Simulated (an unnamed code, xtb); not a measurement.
One start relaxed at several levels (xtb for GFN2-xTB, else the unnamed code in def2-TZVP; the unnamed code runs restricted): B4Si2, start arrangement: linear chain, atoms in the order B-Si-B-Si-B-B.

```xyz
6

B     -1.5173    -3.2163    -3.3854
Si    -0.9104    -1.9297    -2.0312
B     -0.3035    -0.6433    -0.6771
Si     0.3035     0.6433     0.6771
B      0.9104     1.9297     2.0312
B      1.5173     3.2163     3.3854
```
Charge 0, spin multiplicity 1.

Bonds are judged by distance (1.2 times the sum of covalent radii, 1.32 for bridging hydrogen, 1.5 where pieces are held stiffly; atoms across a flat four-ring of two O, N, S or halogen bridges, and doubly bridged s-block atoms, are not joined).

| level | first stationary point | lowering from it (kcal/mol) | final structure | point group | B–B bonds (Å) | B–Si bonds (Å) | lowest mode (cm⁻¹) | rough cost (core-s, shared machine) |
|---|---|---|---|---|---|---|---|---|
| GFN2-xTB | minimum | 0.0 | network as at the start; a linear chain B–Si–B–Si–B–B | C∞v | 1.413 | 1.813 to 1.841 | 33 | - |
| B3LYP (VWN5)-D3(BJ) | very flat minimum (lowest mode 20 cm⁻¹; its symmetry is not resolved) | 0.0 | [?] | [?] | [?] | [?] | 20 | 800 |

**Question.** Estimate the withheld B3LYP (VWN5)-D3(BJ) entries.

**Answer.** 
- B3LYP (VWN5)-D3(BJ), final structure: planar, 7 bonds (3 B with 2 neighbours, 1 B with 3 neighbours, 1 Si with 2 neighbours, 1 Si with 3 neighbours)
- B3LYP (VWN5)-D3(BJ), point group: Cs
- B3LYP (VWN5)-D3(BJ), B–B bonds (Å): 1.497 to 1.513
- B3LYP (VWN5)-D3(BJ), B–Si bonds (Å): 1.847 to 2.135

The multiplicity was held at 1; other spin states were not compared, and one may lie lower.
GFN2-xTB: Another start of this set ends 63.8 kcal/mol lower at this level (B1=BB=[Si]=[Si]=B1; Cs).
B3LYP (VWN5)-D3(BJ): Another start of this set ends 100.6 kcal/mol lower at this level (planar, 9 bonds (2 B with 3 neighbours, 2 B with 4 neighbours, 2 Si with 2 neighbours); C2h).
B3LYP (VWN5)-D3(BJ): The run left the line of its start without a push: numerical noise or an electronic solution of lower symmetry bent it.
